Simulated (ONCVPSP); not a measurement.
## Pseudopotential generation for V: ONCV, PBE, scalar-relativistic.

- Element: vanadium
- Generator: ONCVPSP 4.0.1
- Type: optimised norm-conserving Vanderbilt (ONCV)
- Functional: PBE
- Relativity: scalar-relativistic
- Frozen core: [Ne] 3s2
- Valence charge: 11
- Reference configuration: 3p6 3d3 4s2
- Partial waves: 4s: rc 2.45 bohr, ncon 4, nbas 7, qcut 3.1 1/bohr, 2 projectors, debl 3.4 Ha; 3p: rc 1.05 bohr, ncon 3, nbas 6, qcut 7.5 1/bohr, 2 projectors, debl 1.4 Ha; 3d: rc 2.05 bohr, ncon 4, nbas 8, qcut 7.5 1/bohr, 2 projectors, debl 1.7 Ha; f scattering state at 0.15 Ha: rc 2.00 bohr, ncon 4, nbas 7, qcut 5.9 1/bohr, 2 projectors, debl 1.9 Ha
- Local potential: polynomial inside 0.90 bohr (lpopt 5, dvloc0 0 Ha)
- Core correction: Teter function fitted to the true core (icmod 2), fcfact 0.55

In the p channel the program set the typed energies aside and used -1.618, 0.250 Ha.

All-electron outer shells of the reference configuration (PBE, scalar-relativistic, ld1.x):

| shell | level (eV) | outermost node (bohr) | outermost maximum (bohr) |
| --- | --- | --- | --- |
| 3s | -70.24 | 0.38 | 0.82 |
| 3p | -44.04 | 0.35 | 0.84 |
| 3d | -5.16 | – | 0.90 |
| 4s | -4.70 | 1.17 | 2.76 |

Calculated quality:

* Cutoffs needed: 22 Ha and 58 Ha (the cutoffs (Ha) at which the residual kinetic energy of the hardest occupied pseudo-wave falls to 1 and 0.1 mHa per electron)
* Ghost test: ghosts flagged at negative energy: s at -111.5 eV; GHOST(+) flagged for f at 112.9 eV, s at 135.8 eV; a true bound ghost makes a file unfit for plane-wave use
* Configuration tests: 1 of 4 tests not solved or not reliable
* rms error of d²Exc/dni dnj: 3.93 mHa without and 2.12 mHa with the model core

Generation and tests took about 4.6 s on one core of a shared server CPU.
